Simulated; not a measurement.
`[SiH3][Sb]([SiH3])[Cl]` + `CNB[SiH3]` → `CN([SiH3])B[SiH3]` + `[SiH3][SbH][Cl]`  (cleavage of the Si–Sb bond)

Computed with an electronic-structure code on PBE0-D4/def2-TZVP structures; ΔE is electronic, products minus reactants. CCSD(T)/CBS is the MP2 limit (def2-TZVPP, def2-QZVPP) plus CCSD(T) − MP2 in def2-TZVPP, frozen cores. Functionals use def2-TZVPP. B3LYP here is the variant with VWN-RPA as its local correlation; programs differ in this. Elements past krypton have def2 core potentials. For Sb outer-core shells are correlated without core-valence functions, which leaves a few kJ/mol of doubt a bond. One conformer a species, not always the lowest.

```
          level  ΔE (kJ/mol)  difference from CCSD(T)/CBS
      r2SCAN-D4         18.0                          3.5
        PBE0-D4         24.0                          9.5
       B3LYP-D4         14.8                          0.3
        ωB97M-V         11.0                         -3.5
            PBE         29.4                         14.9
 MP2/def2-TZVPP         10.8                         -3.7
CCSD/def2-TZVPP          7.8                         -6.7
  HF/def2-QZVPP          3.6                        -10.9
 MP2/def2-QZVPP         13.7                         -0.8
 CCSD/CBS(def2)         13.4                         -1.1
    CCSD(T)/CBS         14.5                            0
```

Largest T1 diagnostic among the species: 0.014.

From PBE to PBE0 (25 % exact exchange), in def2-TZVPP and without D4, ΔE moves by −4.0 kJ/mol. In def2-TZVPP, CCSD(T) changes the Hartree–Fock value by +3.9 kJ/mol (the triples alone add +1.0 kJ/mol) and MP2 changes it by +6.0 kJ/mol.

CCSD(T)/CBS has its own doubt, a few kJ/mol and more with outer-core shells, so smaller differences from it don't rank the levels.

Wall-clock times of runs on species here (7 to 15 atoms): PBE0-D4/def2-TZVPP single point (4 runs), 0.9 to 5.5 s each; B3LYP-D4/def2-TZVPP single point (4 runs), 1.3 to 8.5 s each; wB97M-V/def2-TZVPP single point (4 runs), 3.3 to 19 s each; MP2/def2-QZVPP single point (4 runs), 4.2 to 46 s each; PBE0-D4/def2-TZVP relaxation (4 runs), 8 to 38 s each; CCSD(T)/def2-TZVPP single point (4 runs), 17 s to 9.9 min each. They ran on 2 to 4 threads of AMD EPYC 9R45 or Arm Neoverse V1. The hosts were shared with other jobs. The program was a development build.
